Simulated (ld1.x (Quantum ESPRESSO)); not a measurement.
Configuration tests for chromium (TM)

chromium (Cr), norm-conserving Troullier–Martins (Kleinman–Bylander form), made with ld1.x (Quantum ESPRESSO) 7.5 (PBEsol, scalar-relativistic). Core [Ar], reference 3d3 4s0 4p0 (charge +3). Waves: 4s (bound, empty): rc 2.05 bohr; 4p (bound, empty): rc 2.50 bohr; 3d (bound): rc 1.45 bohr. Local part: all-electron potential smoothed inside 2.25 bohr (lloc = -1). Core correction: a·sin(br)/r model core, default radius (core density twice the valence density).

Energies are relative to the spin-unpolarised reference configuration 3d3 4s0 4p0; without spin polarisation the order of configurations can differ from experiment.

```csv
valence configuration,charge,ΔE all-electron (eV),error AE − PS (meV)
3d5 4s1 4p0,0,-53.592,-5563
3d5 4s0 4p0,+1,-46.719,-1065
3d4 4s0 4p0,+2,-30.705,-400
3d2 4s0 4p0,+4,48.318,-571
3d6 4s0 4p0,0,-51.865,-1317
3d4 4s1 4p1,0,-50.056,-152
3d5.5 4s0.5 4p0,0,-52.869,-3141
```

Levels in the configuration 3d2 4s0 4p0:

| level | all-electron (eV) | pseudo (eV) |
| --- | --- | --- |
| 3d | -57.959 | -59.138 |

These tests converged, but a pseudo level misses the all-electron one widely, so the file describes the atom poorly there or has found another state: 3d5 4s1 4p0: 3d by 3.0 eV (a node warning on the way); 3d5.5 4s0.5 4p0: 4s by 2.8 eV.

Cost: the run behind this took 1.2 s (wall time) on one thread (processor not recorded).
